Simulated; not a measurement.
The numbers below are computed, except where a source is named.
Valence configurations of neutral thorium (all share [Rn]). Code: a radial shooting solver on a logarithmic mesh with Libxc functionals. Model: scalar-relativistic Kohn-Sham, PBE, spin-unpolarised, spherical densities, finite nucleus; Fermi nuclear charge, rms radius 5.7848 fm. Energies are relative to 6d2 7s2; eigenvalues in eV.

valence          E (eV)   e(5f)   e(6d)   e(7p)   e(7s)
6d2 7s2           0.000       -  -3.090       -  -4.407
5f1 6d2 7s1       1.937  -0.552  -1.940       -  -3.762
6d2 7s1.5 7p0.5   1.600       -  -3.620  -1.572  -4.823
6d2 7s1 7p1       3.248       -  -4.114  -1.860  -5.200
5f1 6d1 7s1 7p1   3.149  -2.519  -3.347  -1.788  -4.847
5f0.5 6d2 7s1.5   0.637  -2.028  -2.455       -  -4.058
5f1.5 6d1 7s1.5   1.817  -0.034  -1.921       -  -3.807
6d4               2.977       -  -2.049       -       -
7s2 7p2           5.444       -       -  -2.752  -6.734
6d3 7s1           1.407       -  -2.520       -  -4.018

NIST lists [Rn] 6d2 7s2 as the ground configuration; this level of theory agrees among the configurations tried. The energies are those of spherical spin-averaged densities, not of single terms.

Time and hardware: 10 timed runs behind this took 0.17 to 0.37 s of wall time each (median 0.18 s), on one thread (processor not recorded).
